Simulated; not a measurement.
Reactions of C2H9BO2Si (`COB(C)O[SiH3]`).

Gas-phase electronic energies from the program, PBE0-D4/def2-TZVP geometries. CCSD(T)/CBS adds triple-zeta CCSD(T) − MP2 to the extrapolated MP2 energy (def2 sets, frozen cores). This one scheme is used for every species. Functionals use def2-TZVPP. B3LYP here is the variant with VWN-RPA as its local correlation; programs differ in this. For Br outer-core shells are correlated without core-valence functions, which leaves a few kJ/mol of doubt a bond. Scalar relativity is left out up to krypton. One conformer a species, not always the lowest.

| reaction | B3LYP-D4 (kJ/mol) | PBE0-D4 (kJ/mol) | HF/CBS(def2) (kJ/mol) | B2PLYP (kJ/mol) |
| --- | --- | --- | --- | --- |
| `COB(C)O[SiH3]` + `OC(Cl)Cl` → `CB(Cl)O[SiH3]` + `COC(O)Cl` | 17 | 11 | 7 | 14 |
| `COB(C)O[SiH3]` + CH₄ → `CB(C)O[SiH3]` + CH₃OH | 149 | 141 | 151 | 148 |
| `COB(C)O[SiH3]` + `C[SiH](N)O[SiH3]` → `CB(O[SiH3])O[SiH3]` + `CO[SiH](C)N` | 29 | 30 | 32 | 32 |
| `COB(C)O[SiH3]` + `CB(N)O` → `CB(N)O[SiH3]` + `COB(C)O` | -2 | -2 | -2 | -2 |
| `COB(C)O[SiH3]` + `FB(S)S` → `COB(F)O[SiH3]` + `CB(S)S` | -22 | -24 | -33 | -24 |
| `COB(C)O[SiH3]` + `CC[SiH2]Br` → `COB(C)Br` + `CC[SiH2]O[SiH3]` | 32 | 36 | 35 | 32 |
| `COB(C)O[SiH3]` + `C=N[SiH2]N` → `C=N[SiH2]N[SiH3]` + `COB(C)O` | 35 | 29 | 43 | 36 |
| `COB(C)O[SiH3]` + `C[O][Al]([F])[SH]` → `COB(S)O[SiH3]` + `C[O][Al]([CH3])[F]` | 46 | 47 | 59 | 48 |

(1) Give the CCSD(T)/CBS values in the same order. (An estimate is asked.)

Largest T1 diagnostic: 0.013, for `FB(S)S`.

Answers

(1) Computed: 13, 144, 31, -2, -26, 31, 33, 50 kJ/mol.

Wall times of runs on species here (5 to 15 atoms): PBE0-D4/def2-TZVPP single point (24 runs), 0.25 to 17 s each on 2 to 4 threads, plus one NVIDIA H100 GPU for 6 of the runs; PBE0-D4/def2-TZVP vibrational analysis (16 runs), 1.7 s to 5.7 min each on 2 to 4 threads. They ran on various AMD EPYC, Arm Neoverse and Intel Xeon processors (where recorded). Some hosts and some GPUs were shared, and the program was a development build.
